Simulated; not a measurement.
Calculated with an electronic-structure code (gas phase, PBE0-D4/def2-TZVP geometries, no zero-point term in ΔE). CCSD(T)/CBS is the MP2 limit (def2-TZVPP, def2-QZVPP) plus CCSD(T) − MP2 in def2-TZVPP, frozen cores. Functionals use def2-TZVPP. B3LYP here is the variant with VWN-RPA as its local correlation; programs differ in this. def2 core potentials past Kr. For In outer-core shells are correlated without core-valence functions, which leaves a few kJ/mol of doubt a bond. One conformer a species, not always the lowest. Close contacts that the SMILES don't draw, and that count in the energies: In···O 2.48 Å in `OC[CH2][InH2]`.

Consider the formal exchange of groups at the In–C bond: `N[CH2][InH2]` + `CCO` → `OC[CH2][InH2]` + CH₃NH₂.

| level | ΔE (kcal/mol) |
| --- | --- |
| B3LYP-D4 | -6.5 |
| ωB97X-V | -7.5 |
| r2SCAN | -7.8 |
| PBE0 | -6.3 |
| r2SCANh | -7.7 |
| HF/def2-SVP | -6.8 |
| CCSD/def2-SVP | -9.1 |
| CCSD/def2-TZVPP | -7.6 |

Problem. What does CCSD(T)/CBS give? (Estimate.)

Solution. The program gave: -8.9 kcal/mol. The listed levels differ from it by 2.4, 1.4, 1.1, 2.6, 1.2, 2.1, -0.2, 1.3 kcal/mol.

Problem. What do rigid-rotor, harmonic-oscillator terms from PBE0-D4/def2-TZVP frequencies (298.15 K, 1 bar) make of the CCSD(T)/CBS value? (Best estimate.)

Solution. The calculation gave: ΔZPE = +0.4 kcal/mol, ΔH = -8.6 kcal/mol, ΔS = -15 J/(mol·K), ΔG = -7.5 kcal/mol.

Largest T1 diagnostic among the species: 0.013.

From BLYP to BHLYP (50 % exact exchange), in def2-TZVPP and without D4, ΔE moves by −1.0 kcal/mol. Leaving LDA and LC-ωPBE aside and taking each functional with its dispersion term where it has one, the values, not all of them listed here, spread over 1.9 kcal/mol, from B97M-V to BLYP-D4. LDA lies −2.0 kcal/mol from PBE without D4.

CCSD(T)/CBS has its own doubt, a few kJ/mol and more with outer-core shells, so smaller differences from it don't rank the levels.

Wall-clock times of runs on species here (7 to 11 atoms): BLYP-D4/def2-TZVPP single point (4 runs), 0.9 to 2.4 s each; B3LYP-D4/def2-TZVPP single point (4 runs), 1.5 to 4.6 s each; MP2/def2-QZVPP single point (3 runs), 4.9 to 20 s each; PBE0-D4/def2-TZVP vibrational analysis (4 runs), 25 s to 2.3 min each. They ran on 2 to 4 threads of AMD EPYC 7R13 or Arm Neoverse V2 (where recorded). Some hosts were shared with other jobs. The program was a development build.
